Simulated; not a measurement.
`CB(O)[SiH2]O` → `CB(O)O` + `[SiH2]`  (silylene formation by 1,1-elimination)

Computed with an electronic-structure code on PBE0-D4/def2-TZVP structures; ΔE is electronic, products minus reactants. CCSD(T)/CBS adds triple-zeta CCSD(T) − MP2 to the extrapolated MP2 energy (def2 sets, frozen cores). This one scheme is used for every species. Functionals use def2-TZVPP. One conformer a species, not always the lowest.

```tsv
level	ΔE (kJ/mol)
PBE-D4	188.7
ωB97X-V	191.9
LC-ωPBE	198.6
HF/def2-TZVPP	150.6
```

What does CCSD(T)/CBS give? (Estimate.)

The calculation gave: +181.1 kJ/mol. The listed levels differ from it by 7.6, 10.8, 17.5, -30.5 kJ/mol.

Largest T1 diagnostic among the species: 0.014.

In def2-TZVPP, CCSD(T) changes the Hartree–Fock value by +21.1 kJ/mol (the triples alone add +5.4 kJ/mol) and MP2 changes it by +38.7 kJ/mol. The D4 term adds +12.9 kJ/mol with B3LYP and +7.1 kJ/mol with PBE0; it sums over pairs of atoms, weighted by their polarisabilities, and B3LYP, whose exchange is more repulsive, gets the larger term.

CCSD(T)/CBS has its own doubt, a few kJ/mol and more with outer-core shells, so smaller differences from it don't rank the levels.

B3LYP here is the variant with VWN-RPA as its local correlation; programs differ in this.

Wall times of runs on species here (3 to 12 atoms): PBE-D4/def2-TZVPP single point (3 runs), 0.3 to 2.8 s each; PBE0-D4/def2-TZVP vibrational analysis (3 runs), 0.9 s to 3.3 min each. They ran on 2 to 4 threads of Arm Neoverse V1 (where recorded). Some hosts were shared with other jobs. The program was a development build.
